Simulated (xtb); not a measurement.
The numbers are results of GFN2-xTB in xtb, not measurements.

```
xtb start.xyz --ohess tight --gfn 2 --chrg 0 --uhf 0 --iterations 400

# start.xyz
65

Cl    -3.832900    -3.845000     1.210800
Si    -2.672100    -2.679700    -0.077500
Si    -4.104300    -1.476800    -1.496400
Si    -2.730900    -0.056100    -2.735900
Si    -1.474300    -1.475300    -4.098600
Si    -0.050400    -2.730700    -2.737800
Si    -1.470300    -4.108900    -1.499800
Si     1.401000    -1.396900    -1.409900
Si     2.738500     0.055300    -2.741800
Si     4.097200     1.484200    -1.484200
Si     2.741200     2.743600    -0.058200
Si     1.479100     4.099100    -1.484100
Si     0.052700     2.738400    -2.740900
Si     1.482400     1.483900    -4.097900
Si    -1.399700     1.399500    -1.409100
Si    -2.735400     2.727900     0.047000
Si    -1.479400     4.087100     1.473100
Si    -0.050500     2.735800     2.732400
Si    -1.473700     1.481900     4.095800
Si    -2.733600     0.059500     2.739400
Si    -4.094600     1.472000     1.471600
Si    -1.359500    -1.359100     1.412300
Si     0.061400    -2.729000     2.743200
Si     1.487600    -1.469900     4.096900
Si     2.736300    -0.045200     2.731500
Si     4.088400    -1.477400     1.472800
Si     2.727600    -2.732100     0.047300
Si     1.473100    -4.091500     1.476000
Si     1.407900     1.411100     1.395400
Si     0.016600     0.016600    -0.013400
H     -4.821000    -2.385300    -2.411100
H     -5.206700    -0.780600    -0.826700
H     -3.569900     0.821000    -3.577900
H     -2.376500    -2.379600    -4.832400
H     -0.783800    -0.783800    -5.188600
H      0.828400    -3.566700    -3.580800
H     -2.379300    -4.822900    -2.416000
H     -0.772400    -5.212300    -0.835600
H      3.590900    -0.805400    -3.588000
H      5.200100     0.805400    -0.799500
H      4.821600     2.391500    -2.391500
H      3.588400     3.591500     0.806600
H      0.797800     5.198700    -0.796800
H      2.385700     4.826700    -2.389500
H     -0.807800     3.589800    -3.587600
H      0.798600     0.799600    -5.197100
H      2.389600     2.391900    -4.821500
H     -3.581300     3.574800    -0.819600
H     -2.390600     4.805800     2.382300
H     -0.798500     5.189300     0.789900
H      0.813000     3.583500     3.580500
H     -2.386800     2.387300     4.815400
H     -0.790400     0.796800     5.196100
H     -3.567000    -0.826200     3.576300
H     -5.190200     0.786100     0.781900
H     -4.820100     2.379200     2.378500
H     -0.823000    -3.562100     3.582000
H      0.805400    -0.787300     5.199000
H      2.392900    -2.384400     4.814300
H      3.586000     0.817800     3.578300
H      4.811700    -2.385100     2.381100
H      5.185900    -0.794000     0.786000
H      3.574300    -3.580800    -0.816700
H      0.785000    -5.185100     0.786400
H      2.380500    -4.817400     2.382000
```

Output:

```
[...]
eigval :     2188.41  2188.52  2189.83  2216.69  2217.74  2219.22
eigval :     2220.30  2220.99  2221.98
 reduced masses (amu)
   1: 26.57   2: 26.85   3: 27.10   4: 27.16   5: 26.82   6: 27.35   7: 27.76   8: 27.46
   9: 25.93  10: 25.79  11: 32.11  12: 27.22  13: 26.88  14: 27.00  15: 27.26  16: 23.56
  17: 21.89  18: 21.25  19: 26.33  20: 26.25  21: 24.32  22: 23.52  23: 23.34  24: 25.97
  25: 25.44  26: 26.53  27: 26.04  28: 27.12  29: 25.19  30: 25.21  31: 27.32  32: 28.17
  33: 26.66  34: 26.63  35: 26.61  36: 26.93  37: 26.98  38: 26.56  39: 26.63  40: 26.60
  41: 25.83  42: 25.68  43: 24.35  44: 23.98  45: 24.08  46: 26.40  47: 25.42  48: 25.56
  49: 25.61  50: 22.27  51: 26.19  52: 24.86  53: 24.94  54:  8.01  55: 11.42  56:  8.03
  57: 21.82  58: 10.58  59: 10.48  60: 11.16  61: 23.81  62: 16.17  63: 17.06  64: 18.79
  65:  6.42  66:  5.51  67: 23.19  68: 23.35  69: 20.71  70: 12.04  71: 21.89  72: 19.03
  73: 18.79  74: 15.85  75: 22.42  76: 20.73  77: 25.18  78: 23.51  79: 22.04  80: 22.01
  81: 22.58  82: 21.86  83: 21.68  84: 21.51  85: 21.19  86: 25.16  87: 23.30  88: 23.76
  89: 23.80  90: 23.22  91:  4.82  92:  5.42  93:  6.33  94: 19.85  95:  9.46  96: 20.16
  97: 15.42  98: 19.09  99: 19.19 100: 20.13 101: 21.32 102: 21.29 103: 19.11 104: 18.75
 105: 19.87 106: 18.29 107:  9.23 108:  5.75 109:  6.38 110:  7.90 111:  8.71 112:  8.91
 113:  8.20 114:  6.87 115:  4.97 116:  7.33 117:  6.63 118:  6.55 119:  6.92 120:  6.56
 121:  6.32 122:  6.49 123:  4.68 124:  3.49 125:  3.60 126:  4.50 127:  4.59 128:  4.52
 129:  3.49 130:  3.82 131:  3.90 132:  4.42 133:  5.52 134:  5.49 135:  5.75 136:  5.07
 137:  5.81 138:  5.77 139:  5.87 140:  5.71 141:  5.06 142:  5.06 143:  5.47 144:  5.51
 145:  4.91 146:  5.34 147:  5.30 148:  5.34 149:  2.20 150:  2.21 151:  2.20 152:  2.23
 153:  2.21 154:  2.21 155:  2.13 156:  2.13 157:  2.20 158:  2.19 159:  2.20 160:  2.18
 161:  1.92 162:  1.91 163:  1.89 164:  1.89 165:  1.92 166:  1.89 167:  1.93 168:  1.90
 169:  1.90 170:  1.89 171:  1.90 172:  1.93 173:  1.94 174:  1.93 175:  1.90 176:  1.91
 177:  1.90 178:  1.90 179:  1.89 180:  1.89 181:  1.89 182:  1.88 183:  1.87 184:  1.78
 185:  1.79 186:  1.78 187:  1.81 188:  1.82 189:  1.82 190:  1.86 191:  1.83 192:  1.84
 193:  1.84 194:  1.83 195:  1.83
 IR intensities (km·mol⁻¹)
   1:  0.01   2:  0.02   3:  0.01   4:  0.00   5:  0.02   6:  0.01   7:  0.01   8:  0.00
   9:  0.03  10:  0.01  11:  0.23  12:  0.14  13:  0.11  14:  0.02  15:  0.07  16:  0.00
  17:  0.05  18:  0.01  19:  1.15  20:  2.48  21:  1.77  22:  2.08  23:  1.64  24:  3.50
  25:  1.61  26:  0.00  27:  3.38  28:  1.00  29:  9.46  30:  9.27  31:  4.65  32:  1.48
  33:  0.26  34:  0.10  35:  0.13  36:  0.01  37:  0.00  38:  0.07  39:  0.02  40:  0.91
  41:  0.03  42:  0.07  43:  0.44  44:  0.19  45:  0.86  46:  0.85  47:  2.25  48:  2.55
  49:  1.35  50:  0.24  51:  0.32  52:  4.97  53:  4.11  54:  0.48  55:  3.28  56:  0.33
  57: 10.37  58:  8.25  59: 10.25  60: 13.12  61:  1.92  62:  0.06  63:  0.00  64:  0.05
  65:  0.01  66:  0.52  67:  0.01  68:  0.45  69:  0.89  70:  0.26  71:  0.23  72:  1.51
  73:  1.68  74:  2.47  75: 21.78  76: 12.76  77: 15.15  78:  1.71  79:  8.43  80:  7.56
  81:  3.22  82:  0.46  83:  0.09  84:  0.93  85:  0.24  86: 39.76  87: 11.43  88: 41.91
  89: 34.37  90: 77.29  91:  0.04  92:  0.03  93:  3.70  94:  0.04  95:  0.49  96:  0.67
  97:  0.28  98:  0.06  99:  0.26 100:  0.82 101:  5.67 102:  6.09 103:  0.24 104:  0.22
 105:  4.03 106:  0.40 107:  3.04 108:  0.02 109:  0.50 110:  0.74 111:  0.27 112:  0.12
 113:  0.10 114:  1.38 115:  0.06 116:  0.18 117:  0.39 118:  0.29 119:  0.06 120:  1.22
 121:  0.01 122:  7.74 123: 37.31 124: 32.90 125: 31.59 126:193.41 127:385.53 128:435.21
 129:  8.94 130:  1.41 131:  0.56 132:  0.95 133:  9.63 134:  0.94 135: 13.90 136: 35.80
 137:  2.90 138: 26.22 139: 71.20 140: 55.23 141:  0.39 142:  1.91 143:  4.12 144:  0.82
 145:  6.04 146:794.99 147:888.76 148:852.23 149:  0.09 150:  0.48 151:  0.02 152: 31.66
 153: 23.73 154: 20.97 155:111.37 156: 56.33 157:****** 158:****** 159:****** 160:  6.67
 161: 55.02 162: 89.08 163:  0.31 164:  1.61 165: 43.00 166: 40.91 167:119.80 168: 26.84
 169:****** 170:****** 171:732.11 172: 11.79 173: 26.98 174:  9.87 175: 55.24 176:  5.70
 177: 59.30 178:  7.05 179: 21.90 180:872.46 181:****** 182:****** 183:337.67 184:  4.63
 185: 52.42 186:  7.53 187:155.67 188:181.94 189:167.42 190: 57.71 191:187.96 192:215.94
 193:278.49 194:109.65 195:124.70
 Raman intensities (Ä⁴*amu⁻¹)
   1:  0.00   2:  0.00   3:  0.00   4:  0.00   5:  0.00   6:  0.00   7:  0.00   8:  0.00
   9:  0.00  10:  0.00  11:  0.00  12:  0.00  13:  0.00  14:  0.00  15:  0.00  16:  0.00
  17:  0.00  18:  0.00  19:  0.00  20:  0.00  21:  0.00  22:  0.00  23:  0.00  24:  0.00
  25:  0.00  26:  0.00  27:  0.00  28:  0.00  29:  0.00  30:  0.00  31:  0.00  32:  0.00
  33:  0.00  34:  0.00  35:  0.00  36:  0.00  37:  0.00  38:  0.00  39:  0.00  40:  0.00
  41:  0.00  42:  0.00  43:  0.00  44:  0.00  45:  0.00  46:  0.00  47:  0.00  48:  0.00
  49:  0.00  50:  0.00  51:  0.00  52:  0.00  53:  0.00  54:  0.00  55:  0.00  56:  0.00
  57:  0.00  58:  0.00  59:  0.00  60:  0.00  61:  0.00  62:  0.00  63:  0.00  64:  0.00
  65:  0.00  66:  0.00  67:  0.00  68:  0.00  69:  0.00  70:  0.00  71:  0.00  72:  0.00
  73:  0.00  74:  0.00  75:  0.00  76:  0.00  77:  0.00  78:  0.00  79:  0.00  80:  0.00
  81:  0.00  82:  0.00  83:  0.00  84:  0.00  85:  0.00  86:  0.00  87:  0.00  88:  0.00
  89:  0.00  90:  0.00  91:  0.00  92:  0.00  93:  0.00  94:  0.00  95:  0.00  96:  0.00
  97:  0.00  98:  0.00  99:  0.00 100:  0.00 101:  0.00 102:  0.00 103:  0.00 104:  0.00
 105:  0.00 106:  0.00 107:  0.00 108:  0.00 109:  0.00 110:  0.00 111:  0.00 112:  0.00
 113:  0.00 114:  0.00 115:  0.00 116:  0.00 117:  0.00 118:  0.00 119:  0.00 120:  0.00
 121:  0.00 122:  0.00 123:  0.00 124:  0.00 125:  0.00 126:  0.00 127:  0.00 128:  0.00
 129:  0.00 130:  0.00 131:  0.00 132:  0.00 133:  0.00 134:  0.00 135:  0.00 136:  0.00
Molecule has the following symmetry elements: (sigma)
It seems to be the Cs point group
 137:  0.00 138:  0.00 139:  0.00 140:  0.00 141:  0.00 142:  0.00 143:  0.00 144:  0.00
 145:  0.00 146:  0.00 147:  0.00 148:  0.00 149:  0.00 150:  0.00 151:  0.00 152:  0.00
 153:  0.00 154:  0.00 155:  0.00 156:  0.00 157:  0.00 158:  0.00 159:  0.00 160:  0.00
 161:  0.00 162:  0.00 163:  0.00 164:  0.00 165:  0.00 166:  0.00 167:  0.00 168:  0.00
 169:  0.00 170:  0.00 171:  0.00 172:  0.00 173:  0.00 174:  0.00 175:  0.00 176:  0.00
 177:  0.00 178:  0.00 179:  0.00 180:  0.00 181:  0.00 182:  0.00 183:  0.00 184:  0.00
 185:  0.00 186:  0.00 187:  0.00 188:  0.00 189:  0.00 190:  0.00 191:  0.00 192:  0.00
 193:  0.00 194:  0.00 195:  0.00
 output can be read by thermo (or use thermo option).
 writing <g98.out> molden fake output.
 recommended (thermochemical) frequency scaling factor: 1.0
           -------------------------------------------------
          |             Thermodynamic Functions             |
           -------------------------------------------------

cs  symmetry found (for desy threshold:  0.10E+00) used in thermo

          ...................................................
          :                      SETUP                      :
          :.................................................:
          :  # frequencies                         189      :
          :  # imaginary freq.                       0      :
          :  linear?                             false      :
          :  only rotor calc.                    false      :
          :  symmetry                               cs      :
          :  rotational number                       1      :
          :  scaling factor                  1.0000000      :
          :  rotor cutoff                   50.0000000 cm⁻¹ :
          :  imag. cutoff                  -20.0000000 cm⁻¹ :
          :.................................................:

    mode    ω/cm⁻¹     T·S(HO)/kcal·mol⁻¹    T·S(FR)/kcal·mol⁻¹   T·S(vib)
   ------------------------------------------------------------------------
       1     24.35    -1.86154 (  5.32%)    -1.26969 ( 94.68%)    -1.30120
       2     40.78    -1.55665 ( 30.67%)    -1.11695 ( 69.33%)    -1.25179
       3     46.49    -1.47927 ( 42.77%)    -1.07812 ( 57.23%)    -1.24968
       4     47.34    -1.46856 ( 44.55%)    -1.07274 ( 55.45%)    -1.24909
       5     57.70    -1.35192 ( 63.94%)    -1.01412 ( 36.06%)    -1.23012
       6     63.88    -1.29205 ( 72.71%)    -0.98396 ( 27.29%)    -1.20797
       7     63.94    -1.29149 ( 72.79%)    -0.98368 ( 27.21%)    -1.20772
       8     72.42    -1.21839 ( 81.48%)    -0.94680 ( 18.52%)    -1.16810
       9     76.48    -1.18638 ( 84.56%)    -0.93063 ( 15.44%)    -1.14688
      10     77.61    -1.17783 ( 85.30%)    -0.92630 ( 14.70%)    -1.14087
      11     80.37    -1.15736 ( 86.97%)    -0.91594 ( 13.03%)    -1.12591
      12     81.31    -1.15057 ( 87.49%)    -0.91250 ( 12.51%)    -1.12078
      13     86.74    -1.11275 ( 90.06%)    -0.89333 (  9.94%)    -1.09094
      14     87.38    -1.10848 ( 90.32%)    -0.89116 (  9.68%)    -1.08744
      15     89.79    -1.09262 ( 91.23%)    -0.88311 (  8.77%)    -1.07424
      16     92.81    -1.07332 ( 92.23%)    -0.87331 (  7.77%)    -1.05778
      17     94.16    -1.06488 ( 92.64%)    -0.86902 (  7.36%)    -1.05046
      18     96.21    -1.05239 ( 93.20%)    -0.86266 (  6.80%)    -1.03949
      19     97.01    -1.04754 ( 93.41%)    -0.86019 (  6.59%)    -1.03519
      20    102.41    -1.01605 ( 94.62%)    -0.84414 (  5.38%)    -1.00681
      21    106.22    -0.99490 ( 95.32%)    -0.83334 (  4.68%)    -0.98734
      22    110.43    -0.97235 ( 95.97%)    -0.82181 (  4.03%)    -0.96628
      23    112.56    -0.96132 ( 96.25%)    -0.81616 (  3.75%)    -0.95588
      24    112.61    -0.96104 ( 96.26%)    -0.81601 (  3.74%)    -0.95561
      25    118.86    -0.92986 ( 96.96%)    -0.80001 (  3.04%)    -0.92592
      26    128.74    -0.88394 ( 97.78%)    -0.77637 (  2.22%)    -0.88155
      27    139.76    -0.83694 ( 98.39%)    -0.75203 (  1.61%)    -0.83557
      28    140.22    -0.83510 ( 98.41%)    -0.75107 (  1.59%)    -0.83376
      29    143.60    -0.82151 ( 98.55%)    -0.74401 (  1.45%)    -0.82039
      30    144.34    -0.81859 ( 98.58%)    -0.74249 (  1.42%)    -0.81751
      31    145.90    -0.81248 ( 98.64%)    -0.73931 (  1.36%)    -0.81148
      32    146.42    -0.81043 ( 98.66%)    -0.73824 (  1.34%)    -0.80946
      33    146.90    -0.80857 ( 98.68%)    -0.73727 (  1.32%)    -0.80763
      34    158.10    -0.76695 ( 99.01%)    -0.71551 (  0.99%)    -0.76644
      35    165.77    -0.74027 ( 99.18%)    -0.70148 (  0.82%)    -0.73995
      36    166.11    -0.73911 ( 99.19%)    -0.70086 (  0.81%)    -0.73880
      37    169.73    -0.72703 ( 99.25%)    -0.69448 (  0.75%)    -0.72679
      38    170.12    -0.72573 ( 99.26%)    -0.69380 (  0.74%)    -0.72549
      39    170.35    -0.72498 ( 99.26%)    -0.69340 (  0.74%)    -0.72474
      40    184.70    -0.67990 ( 99.47%)    -0.66945 (  0.53%)    -0.67985
      41    196.60    -0.64541 ( 99.58%)    -0.65095 (  0.42%)    -0.64543
      42    202.62    -0.62884 ( 99.63%)    -0.64201 (  0.37%)    -0.62889
      43    203.98    -0.62519 ( 99.64%)    -0.64003 (  0.36%)    -0.62525
      44    208.94    -0.61207 ( 99.67%)    -0.63291 (  0.33%)    -0.61213
      45    252.50    -0.51076 ( 99.85%)    -0.57682 (  0.15%)    -0.51086
      46    263.21    -0.48908 ( 99.87%)    -0.56451 (  0.13%)    -0.48918
      47    263.72    -0.48807 ( 99.87%)    -0.56393 (  0.13%)    -0.48817
      48    292.68    -0.43483 ( 99.91%)    -0.53308 (  0.09%)    -0.43492
      49    295.06    -0.43076 ( 99.92%)    -0.53067 (  0.08%)    -0.43084
      50    298.16    -0.42552 ( 99.92%)    -0.52757 (  0.08%)    -0.42560
   ------------------------------------------------------------------------

   temp. (K)  partition function   enthalpy   heat capacity  entropy
                                   cal/mol     cal/K/mol   cal/K/mol   J/K/mol
 298.15  VIB  0.766E+24            36976.291    219.909    226.752
         ROT  0.757E+08              888.752      2.981     39.034
         INT  0.579E+32            37865.043    222.890    265.786
         TR   0.255E+29             1481.254      4.968     46.197
         TOT                       39346.2970   227.8581   311.9832  1305.3376

       T/K    H(0)-H(T)+PV         H(T)/Eh          T*S/Eh         G(T)/Eh
   ------------------------------------------------------------------------
    298.15    0.627023E-01    0.367733E+00    0.148233E+00    0.219499E+00
   ------------------------------------------------------------------------

         :::::::::::::::::::::::::::::::::::::::::::::::::::::
         ::                  THERMODYNAMIC                  ::
         :::::::::::::::::::::::::::::::::::::::::::::::::::::
         :: total free energy         -71.905033263862 Eh   ::
         ::.................................................::
         :: total energy              -72.124532715722 Eh   ::
         :: zero point energy           0.305030404239 Eh   ::
         :: G(RRHO) w/o ZPVE           -0.085530952379 Eh   ::
         :: G(RRHO) contrib.            0.219499451860 Eh   ::
         :::::::::::::::::::::::::::::::::::::::::::::::::::::

optimized geometry written to: xtbopt.xyz

           -------------------------------------------------
          | TOTAL ENERGY              -72.124532715722 Eh   |
          | TOTAL ENTHALPY            -71.756799996091 Eh   |
          | TOTAL FREE ENERGY         -71.905033263862 Eh   |
          | GRADIENT NORM               0.000569591273 Eh/α |
          | HOMO-LUMO GAP               2.660396791574 eV   |
           -------------------------------------------------

------------------------------------------------------------------------
```

Cost: about 100 core-seconds (a rough figure).
